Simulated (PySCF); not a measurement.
C3H12AsGa.
SMILES: `CC[CH2][GaH2-][AsH3+]`

A PySCF run (density fitting, gas phase, GFN2-xTB geometry) gave HOMO -6.09 eV, LUMO -1.51 eV, dipole 2.54 D and E = -4283.929 Eh.

Task: Which of these levels was it?
A. HCTH407/6-31G*
B. PBE0/pcSseg-1
C. PBE0/6-31G*
D. CAM-B3LYP/def2-SVPD

Result: A. It is HCTH407/6-31G*. All candidates on this geometry:

```
                                                       level and settings                    kind  basis functions  SCF cycles      E (Eh)  HOMO (eV)  LUMO (eV)  dipole (D)
HCTH407/6-31G*, fitting basis def2-qzvpp-jkfit, energy threshold 1e-07 Eh                     GGA              130           8  -4283.9286      -6.09      -1.51        2.54
                                                            PBE0/pcSseg-1           global hybrid              193          11  -4281.0968      -7.34      -0.90        2.55
                                                              PBE0/6-31G*           global hybrid              130          11  -4280.9742      -7.14      -0.67        2.61
                                                      CAM-B3LYP/def2-SVPD  range-separated hybrid              232          10  -4281.7868      -8.62       0.03        2.36
```

The nearest other candidate, by the summed differences of HOMO and LUMO, is PBE0/pcSseg-1: its HOMO differs by -1.25 eV and its LUMO by +0.61 eV. Cycle counts include a coarse-grid stage where the run had one. All basis functions are spherical, in the Pople sets too.

Conformer computed: `[CH3:1][CH2:2][CH2:3][GaH2-:4][AsH3+:5]`: C1–C2–C3–Ga4 -55°, C2–C3–Ga4–As5 85°.

Wall-clock times with 17 atoms in the input: HCTH407/6-31G* NMR shielding, 19 s; PBE0/6-31G* indirect spin-spin coupling, 19 s; PBE0/pcSseg-1 NMR shielding, 32 s; TDDFT CAM-B3LYP/def2-SVPD, 2 min. They ran on one thread of Arm Neoverse N1 or Intel Xeon 6975P-C (where recorded). The times give a sense of scale, and aren't a controlled comparison. Some hosts were shared with other jobs.
